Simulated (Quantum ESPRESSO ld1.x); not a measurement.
Values are calculated unless marked as measured or tabulated.
Fr3+, 84 electrons, occupied as [Xe] 4f14 5d10 6p4 5f2 (not the ground configuration).

Level of theory: scalar-relativistic Kohn-Sham, LDA (Slater exchange, VWN5 correlation), spin-polarised, spherical densities, point nucleus; open shells are filled with parallel spins first (ld1.x of Quantum ESPRESSO 7.5).

Energy parts (eV):
total: -659637.8
kinetic: 759882.3
electron-nucleus: -1655298.7
Hartree: 247058.2
exchange-correlation: -11279.7

Orbitals (lengths in bohr, moments of r in powers of bohr):
[
 {"orbital": "1s up", "occ.": "1", "eigenvalue (eV)": "-101375", "<r^4>": "2.621e-07"},
 {"orbital": "1s down", "occ.": "1", "eigenvalue (eV)": "-101375", "<r^4>": "2.621e-07"},
 {"orbital": "2s up", "occ.": "1", "eigenvalue (eV)": "-18572.1", "<r^4>": "0.00003688"},
 {"orbital": "2s down", "occ.": "1", "eigenvalue (eV)": "-18572.1", "<r^4>": "0.00003688"},
 {"orbital": "2p up", "occ.": "3", "eigenvalue (eV)": "-15703.2", "<r^4>": "0.00003197"},
 {"orbital": "2p down", "occ.": "3", "eigenvalue (eV)": "-15703.2", "<r^4>": "0.00003197"},
 {"orbital": "3s up", "occ.": "1", "eigenvalue (eV)": "-4604.04", "<r^4>": "0.001311"},
 {"orbital": "3s down", "occ.": "1", "eigenvalue (eV)": "-4603.92", "<r^4>": "0.001311"},
 {"orbital": "3p up", "occ.": "3", "eigenvalue (eV)": "-3795.96", "<r^4>": "0.001508"},
 {"orbital": "3p down", "occ.": "3", "eigenvalue (eV)": "-3795.84", "<r^4>": "0.001508"},
 {"orbital": "3d up", "occ.": "5", "eigenvalue (eV)": "-3034.88", "<r^4>": "0.001159"},
 {"orbital": "3d down", "occ.": "5", "eigenvalue (eV)": "-3034.78", "<r^4>": "0.001159"},
 {"orbital": "4s up", "occ.": "1", "eigenvalue (eV)": "-1136.43", "<r^4>": "0.02750"},
 {"orbital": "4s down", "occ.": "1", "eigenvalue (eV)": "-1136.31", "<r^4>": "0.02749"},
 {"orbital": "4p up", "occ.": "3", "eigenvalue (eV)": "-871.994", "<r^4>": "0.03749"},
 {"orbital": "4p down", "occ.": "3", "eigenvalue (eV)": "-871.871", "<r^4>": "0.03748"},
 {"orbital": "4d up", "occ.": "5", "eigenvalue (eV)": "-586.003", "<r^4>": "0.04845"},
 {"orbital": "4d down", "occ.": "5", "eigenvalue (eV)": "-585.872", "<r^4>": "0.04843"},
 {"orbital": "4f up", "occ.": "7", "eigenvalue (eV)": "-275.300", "<r^4>": "0.06414"},
 {"orbital": "4f down", "occ.": "7", "eigenvalue (eV)": "-275.139", "<r^4>": "0.06402"},
 {"orbital": "5s up", "occ.": "1", "eigenvalue (eV)": "-252.413", "<r^4>": "0.5572"},
 {"orbital": "5s down", "occ.": "1", "eigenvalue (eV)": "-251.953", "<r^4>": "0.5544"},
 {"orbital": "5p up", "occ.": "3", "eigenvalue (eV)": "-174.009", "<r^4>": "0.9420"},
 {"orbital": "5p down", "occ.": "3", "eigenvalue (eV)": "-173.394", "<r^4>": "0.9316"},
 {"orbital": "5d up", "occ.": "5", "eigenvalue (eV)": "-88.0593", "<r^4>": "2.286"},
 {"orbital": "5d down", "occ.": "5", "eigenvalue (eV)": "-87.0487", "<r^4>": "2.214"},
 {"orbital": "6p up", "occ.": "3", "eigenvalue (eV)": "-39.5707", "<r^4>": "31.29"},
 {"orbital": "6p down", "occ.": "1", "eigenvalue (eV)": "-37.0944", "<r^4>": "32.88"},
 {"orbital": "5f up", "occ.": "2", "eigenvalue (eV)": "-19.0432", "<r^4>": "46.45"},
 {"orbital": "5f down", "occ.": "0", "eigenvalue (eV)": "-16.9981", "<r^4>": "55.68"}
]

The highest occupied level is 5f up at -19.043 eV. Spin moment in Bohr magnetons: 4. Summed over all electrons, <r^2> = 52.86 bohr^2, which gives a Langevin (diamagnetic) susceptibility term of -41.9 x 10^-6 cm^3/mol.

The run behind this took 1.7 s on one thread of Intel Xeon at 2.6 GHz. The host was shared, so the time is rough.
